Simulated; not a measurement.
Rn9+, configuration [Xe] 4f14 5d9. Method: non-relativistic Kohn-Sham, TPSS, spin-polarised, spherical densities, point nucleus; open shells are filled with parallel spins first (spin-orbit coupling, left out, can overturn this in heavy ions); meta-GGA in the generalised Kohn-Sham scheme; relativity is left out, which matters for an element this heavy; computed with a radial shooting solver on a logarithmic mesh with Libxc functionals.

Normalised radial functions P(r) = r R(r), r in bohr:

r           5s up  5s down
0.00186    0.0977   0.0978
0.002865   0.1373   0.1374
0.004413   0.1825   0.1827
0.006798   0.2205   0.2208
0.01056    0.2215   0.2218
0.01626    0.1377   0.1379
0.02504   -0.0641  -0.0641
0.03858   -0.3102  -0.3106
0.0599    -0.3201  -0.3205
0.09226    0.1440   0.1442
0.1421     0.5252   0.5259
0.2189    -0.1329  -0.1333
0.3372    -0.7466  -0.7474
0.5236     0.4104   0.4117
0.8064     1.3265   1.3264
1.242      0.6658   0.6652
1.913      0.0872   0.0874
2.971      0.0018   0.0019
4.576      0.0000   0.0000

5s up: eigenvalue -281.92 eV, 4 radial nodes at r = 0.0223, 0.0831, 0.207, 0.468 bohr, <r> = 0.852 bohr, 90 % of the charge inside 1.20 bohr. 5s down: eigenvalue -280.95 eV, 4 radial nodes at r = 0.0223, 0.0831, 0.207, 0.468 bohr, <r> = 0.851 bohr, 90 % of the charge inside 1.20 bohr.

Run time: the run behind this needed 0.29 s of wall time on one thread (processor not recorded).
